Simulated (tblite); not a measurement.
Compound: C5H6SSi.
Structure used (GFN2-xTB), in Å, numbered top down from 1:
```xyz
13
C5H6SSi angstrom
C      3.978    0.333   -0.629
C      2.910   -0.058   -0.228
C      1.701   -0.481    0.220
C      0.622   -0.875    0.616
Si    -1.052   -1.334    1.233
S     -2.148    0.492    1.561
C     -2.057    1.216   -0.105
H      4.909    0.668   -0.976
H     -0.996   -1.959    2.542
H     -1.740   -2.097    0.192
H     -2.578    0.577   -0.812
H     -2.540    2.186   -0.054
H     -1.016    1.333   -0.393
```

Level: GFN2-xTB in tblite, geometry and Hessian alike; calculated harmonic values, unscaled, isolated species. The method is semi-empirical: single wavenumbers can be off by several per cent or more. Modes of hydrogen on silicon can be 10 to 20 % off. One conformer, not necessarily the lowest.

Harmonic wavenumbers (cm⁻¹): 35.7, 58.0, 108.2, 123.8, 147.5, 192.6, 220.5, 277.3, 398.6, 399.9, 468.2, 479.3, 534.6, 578.1, 641.8, 643.9, 695.0, 723.3, 740.3, 949.9, 961.8, 1075.8, 1324.6, 1456.0, 1461.0, 2189.9, 2261.0, 2271.7, 2354.9, 3024.2, 3030.5, 3057.6, 3401.0.

A = 3687, B = 753.7, C = 660.9 MHz; mass 125.996 u (most abundant isotopes); point group C1, symmetry number 1.

Zero-point energy?

½Σν̃ = 18143 cm⁻¹ = 217.04 kJ/mol.

Give the ideal-gas entropy at 273.15 K and 1 bar in the rigid-rotor, harmonic-oscillator model (classical rotation).

Translation 167.35, rotation 122.54, vibration 120.25: S = 410.1 J/(mol K).

And Cp and H(273.15 K) − H(0)?

Cp = 146.15 J/(mol K), of which vibrations give 112.89 (their classical limit is 33 R = 274.4); H(273.15 K) − H(0) = 25.87 kJ/mol without the zero-point energy, 16.78 from vibrations.

How do the functions run with temperature in this model?

| T (K) | S (J/(mol K)) | Cp (J/(mol K)) | H − H(0) (kJ/mol) | G − H(0) (kJ/mol) | ln q(vib) |
| --- | --- | --- | --- | --- | --- |
| 150 | 336.1 | 102.8 | 10.40 | -40.03 | 3.62 |
| 250 | 397.5 | 139.1 | 22.56 | -76.81 | 6.44 |
| 298.15 | 423.2 | 153.2 | 29.61 | -96.58 | 7.74 |
| 400 | 471.8 | 176.9 | 46.48 | -142.22 | 10.37 |
| 600 | 549.9 | 208.5 | 85.25 | -244.70 | 15.04 |
| 900 | 640.8 | 239.4 | 152.77 | -423.91 | 21.01 |

q(vib) and H(0) count from the zero-point level.

Blend soft modes into free rotors: weight 1/[1 + (100 cm⁻¹/ν̃)⁴] for the oscillator and the rest for a rotor with moment μB/(μ + B), μ = h/(8π²ν), B = 10⁻⁴⁴ kg m². What vibrational entropy results?

108.90 J/(mol K) in place of 120.25, which changes −T·S at 273.15 K by +3.10 kJ/mol.

What must be added to the electronic energy to get the Gibbs energy at 273.15 K and 1 bar?

ZPE + [H(273.15 K) − H(0)] − T·S = 217.04 + 25.87 − 112.03 = 130.88 kJ/mol.

Hindered rotation and anharmonicity are outside this model. Other conformers, if any are populated, would add a mixing term that is left out. The structure is chiral; the term R ln 2 for an equal mix with its mirror image is left out.

Hardware: an Arm Neoverse V2 with one thread, on a shared host. Cost: 0.35 s of wall time. This covers the Hessian and the dipole derivatives.
